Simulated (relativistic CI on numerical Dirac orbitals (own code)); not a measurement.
## Forbidden transitions in Cm XIX

These numbers are calculated, not measured: Dirac-Coulomb-Breit CI, orbitals from a KLI potential per configuration, model QED (radiative potential, 1s self-energy scaled to tabulated hydrogen-like ionisation energies), unscaled Slater integrals (own radial code, finite nucleus).

Configuration list (outside the closed core [Kr] 4d10 4f14): 5s²5p⁶5d¹⁰, 5s²5p⁶5d⁹5f, 5s²5p⁶5d⁹6s, 5s²5p⁶5d⁹5g, 5s²5p⁶5d⁹6p, 5s²5p⁵5d¹⁰5f, 5s²5p⁶5d⁹6d, 5s²5p⁵5d¹⁰5g, 5s5p⁶5d¹⁰5f. Double excitations out of closed p, d and f shells are left out; levels of such configurations are missing from the list, as are those of other unlisted configurations, and high levels can miss mixing partners.

| λ vac (Å) | Lower | Upper | Type | A (s⁻¹) | gf | Branching (%) |
| --- | --- | --- | --- | --- | --- | --- |
| 105.17 | 5s²5p⁶5d¹⁰ ¹S0 [1] | 5s²5p⁶5d⁹6s ³D2 [5] | E2 | 5.18e+06 | 4.30e-05 | 99.7 |
| 117.17 | 5s²5p⁶5d¹⁰ ¹S0 [1] | 5s²5p⁶5d⁹6s ¹D2 [3] | E2 | 4.03e+06 | 4.15e-05 | 100.0 |
| 589.18 | 5s²5p⁶5d⁹6s ³D3 [2] | 5s²5p⁶5d⁹5f ³H°5 [9] | E3 | 6.26e-04 | 3.59e-13 | 31.9 |
| 618.81 | 5s²5p⁶5d⁹6s ¹D2 [3] | 5s²5p⁶5d⁹5f ³H°5 [9] | E3 | 1.33e-03 | 8.43e-13 | 68.0 |
| 888.27 | 5s²5p⁶5d⁹5f ³H°6 [10] | 5s²5p⁶5d⁹5f ¹H°5 [23] | M1 | 1.43e+04 | 1.86e-05 | 82.6 |
| 1044.0 | 5s²5p⁶5d⁹5f ³H°5 [9] | 5s²5p⁶5d⁹5f ³H°4 [20] | M1 | 1.14e+04 | 1.67e-05 | 48.3 |
| 1091.2 | 5s²5p⁶5d⁹6s ¹D2 [3] | 5s²5p⁶5d⁹6s ³D1 [4] | M1 | 1.45e+04 | 7.77e-06 | 99.8 |
| 1112.8 | 5s²5p⁶5d⁹5f ³F°4 [14] | 5s²5p⁶5d⁹5f ¹H°5 [23] | M1 | 4.59e+02 | 9.36e-07 | 2.6 |
| 1226.5 | 5s²5p⁶5d⁹5f ³G°5 [15] | 5s²5p⁶5d⁹5f ¹H°5 [23] | M1 | 2.32e+03 | 5.75e-06 | 13.4 |
| 1280.8 | 5s²5p⁶5d⁹5f ³G°4 [13] | 5s²5p⁶5d⁹5f ³H°4 [20] | M1 | 1.77e+03 | 3.91e-06 | 7.5 |
| 2540.6 | 5s²5p⁶5d⁹5f ³H°5 [9] | 5s²5p⁶5d⁹5f ³G°5 [15] | M1 | 5.97e+01 | 6.35e-07 | 34.3 |
| 3220.7 | 5s²5p⁶5d⁹5f ³H°6 [10] | 5s²5p⁶5d⁹5f ³G°5 [15] | M1 | 1.63e+01 | 2.79e-07 | 9.4 |
| 4618.6 | 5s²5p⁶5d⁹5f ³G°4 [13] | 5s²5p⁶5d⁹5f ³G°5 [15] | M1 | 9.72e+01 | 3.42e-06 | 55.9 |
| 12031.2 | 5s²5p⁶5d⁹5f ³H°5 [9] | 5s²5p⁶5d⁹5f ³H°6 [10] | M1 | 7.72e+00 | 2.18e-06 | 100.0 |

Terms are leading LS components. Brackets give the number of a level in order of energy, since labels repeat. The list gives strong lines, with weight on those to low levels. Levels whose partners in the same complex of configurations lie outside the list can be far off, and so can their lines. Rates are taken at the computed energies, electric ones in the length gauge.

At this charge energies of transitions that change n are usually good to better than 1 %, and those within a shell (Δn = 0) to a few per cent.

From the table, what is the radiative lifetime of 5s²5p⁶5d⁹5f ¹H°5?

The listed rates from this level add up to about 1.71e+04 s⁻¹, 99 % of its decay; with all channels τ = 5.78e-05 s.

LS names give the leading component of a level, which can be under half, so a name can repeat, a term be missing and a line seem to break the LS rules.

Cost: the run behind this took 1.4 s on one thread of Arm Neoverse N1. The host was shared, so the time is rough.
